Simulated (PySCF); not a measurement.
Isomers of CH9GeNSi. The calculation used PBE0-D3(BJ)/def2-SVP geometry optimisation, gas phase (PySCF 2.14.0). One conformer each; no zero-point energy, no entropy. No frequencies were run at this level. Point groups hold within 0.08 Å.

Question: Rank from lowest to highest electronic energy at this level (kcal/mol).
A. `[NH2:1][SiH2:2][CH2:3][GeH3:4]` with H–N1–Si2–C3 62° and -156°, N1–Si2–C3–Ge4 41°
B. `[NH2:1][GeH2:2][CH2:3][SiH3:4]` with H–N1–Ge2–C3 71° and -161°, N1–Ge2–C3–Si4 37°

Answer: A (0.0), B (10.0).

```json
{"SMILES": "N[SiH2][CH2][GeH3]", "E (Eh)": "-2463.87181", "E rel (kcal/mol)": "0.0", "dipole (D)": "1.35", "point group": "C1", "A, B, C (MHz)": "6961, 1606, 1398"}
{"SMILES": "[NH2][GeH2][CH2][SiH3]", "E (Eh)": "-2463.85594", "E rel (kcal/mol)": "10.0", "dipole (D)": "1.62", "point group": "C1", "A, B, C (MHz)": "6247, 1901, 1574"}
```

Run times: of two timed runs behind this (PBE0-D3(BJ)/def2-SVP geometry optimisation; inputs of 13 atoms), the shorter needed 65 s of wall time and the longer 2.3 min, on one thread of Arm Neoverse N1 or Arm Neoverse V2. The hosts were shared, so the times are rough.
